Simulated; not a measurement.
The numbers below are computed, except where a source is named.
Q: Neutral protactinium: order these configurations by energy. Level of theory: scalar-relativistic Kohn-Sham, PBEsol, spin-polarised, spherical densities, finite nucleus; Fermi nuclear charge, rms radius of each element as measured or else 0.836 A^(1/3) + 0.57 fm (a radial shooting solver on a logarithmic mesh with Libxc functionals). Open shells are filled with parallel spins first. [Rn] 5f1 6d1 7s2 7p1; [Rn] 5f1 6d2 7s2; [Rn] 5f2 6d1 7s2; [Rn] 5f2 7s2 7p1; [Rn] 5f3 7s2.

A: From the lowest, in eV above it: [Rn] 5f2 6d1 7s2 0.000; [Rn] 5f3 7s2 0.613; [Rn] 5f1 6d2 7s2 1.044; [Rn] 5f2 7s2 7p1 1.749; [Rn] 5f1 6d1 7s2 7p1 3.599.

Run times: 5 timed runs behind this took 0.3 to 3.5 s of wall time each (median 0.31 s), on one thread (processor not recorded).
